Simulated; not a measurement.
Reactions of `[F][SnH2][C](F)(F)F`.

Calculated with an electronic-structure code (gas phase, PBE0-D4/def2-TZVP geometries, no zero-point term in ΔE). CCSD(T)/CBS adds triple-zeta CCSD(T) − MP2 to the extrapolated MP2 energy (def2 sets, frozen cores). This one scheme is used for every species, atoms too. Functionals use def2-TZVPP. B3LYP here is the variant with VWN-RPA as its local correlation; programs differ in this. No spin–orbit coupling; open shells (•) take unrestricted orbitals. Spin–orbit coupling would lower the free atoms: a little for C, F; strongly for Sn. def2 core potentials past Kr. For Sn, Te outer-core shells are correlated without core-valence functions, so the limit isn't a true one: a few kJ/mol of doubt a bond, and 10 to 20 or more in all where bonds break to atoms. Each species was taken in one conformer, which may not be the lowest.

```csv
reaction,CCSD(T)/CBS(def2) (kJ/mol)
`[F][SnH2][C](F)(F)F` + H₂ → `F[C](F)(F)[SnH3]` + H–F,?
`[F][SnH2][C](F)(F)F` + `N=C=O` → `O=C=[N][SnH2][F]` + `FC(F)F`,-106
`[F][SnH2][C](F)(F)F` → C• + 4 F• + 2 H• + Sn•,2664
`[F][SnH2][C](F)(F)F` + `C#C` → `C#[C][SnH2][F]` + `FC(F)F`,-72
`[F][SnH2][C](F)(F)F` + `C[SiH2]O` → `C[SiH2]OC(F)(F)F` + `[F][SnH3]`,-27
`[F][SnH2][C](F)(F)F` → `[F][SnH2][F]` + `F[C]F`,?
`[F][SnH2][C](F)(F)F` → `F[C](F)F`• + `[F][SnH2]`•,289
`[F][SnH2][C](F)(F)F` + H–F → `[F][SnH2][F]` + `FC(F)F`,-111
`[F][SnH2][C](F)(F)F` + `OB(O)[TeH]` → `OB(O)[Te]C(F)(F)F` + `[F][SnH3]`,-3
`[F][SnH2][C](F)(F)F` + H₂ → `[F][SnH3]` + `FC(F)F`,?
```

(1) Fill in the missing values. (Best estimate.)

Largest T1 diagnostic: 0.018, for `N=C=O`.

Results:

(1) The calculation gave: `[F][SnH2][C](F)(F)F` + H₂ → `F[C](F)(F)[SnH3]` + H–F: +27.3 kJ/mol; `[F][SnH2][C](F)(F)F` → `[F][SnH2][F]` + `F[C]F`: +133.3 kJ/mol; `[F][SnH2][C](F)(F)F` + H₂ → `[F][SnH3]` + `FC(F)F`: -69.1 kJ/mol.

Wall times of runs on species here (2 to 12 atoms): PBE0-D4/def2-TZVPP single point (18 runs), 0.05 to 9.5 s each on 2 to 4 threads, plus one NVIDIA H100 GPU for 2 of the runs; PBE0-D4/def2-TZVP vibrational analysis (16 runs), 0.15 s to 3.2 min each on 2 to 4 threads, plus one NVIDIA H100 GPU for one of the runs. They ran on various AMD EPYC and Arm Neoverse processors (where recorded). Some hosts and some GPUs were shared with other jobs. The program was a development build.
